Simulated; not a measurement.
Gas-phase electronic energies from the program, PBE0-D4/def2-TZVP geometries. CCSD(T)/CBS adds triple-zeta CCSD(T) − MP2 to the extrapolated MP2 energy (def2 sets, frozen cores). This one scheme is used for every species. Functionals use def2-TZVPP. One conformer a species, not always the lowest.

`C[SiH2]C(C)=S` + CH₃NH₂ → `CNC(C)=S` + `C[SiH3]`  (substitution at a C–Si bond)

| level | ΔE (kcal/mol) |
| --- | --- |
| ωB97M-V | -9.8 |
| MP2/def2-QZVPP | -8.4 |

What does CCSD(T)/CBS give? (Estimate.)

The program gave: -7.6 kcal/mol. The listed levels differ from it by -2.2, -0.8 kcal/mol.

Largest T1 diagnostic among the species: 0.015.

In def2-TZVPP, CCSD(T) changes the Hartree–Fock value by +3.4 kcal/mol (the triples alone add +0.1 kcal/mol) and MP2 changes it by +2.8 kcal/mol.

CCSD(T)/CBS has its own doubt, a few kJ/mol and more with outer-core shells, so smaller differences from it don't rank the levels.

Wall-clock times of runs on species here: CCSD(T)/def2-TZVPP single point (4 runs), 3.9 s to 3.3 min each. They ran on 2 to 4 threads of Arm Neoverse V1 or Arm Neoverse V2 (where recorded). Some shared hosts; development build.
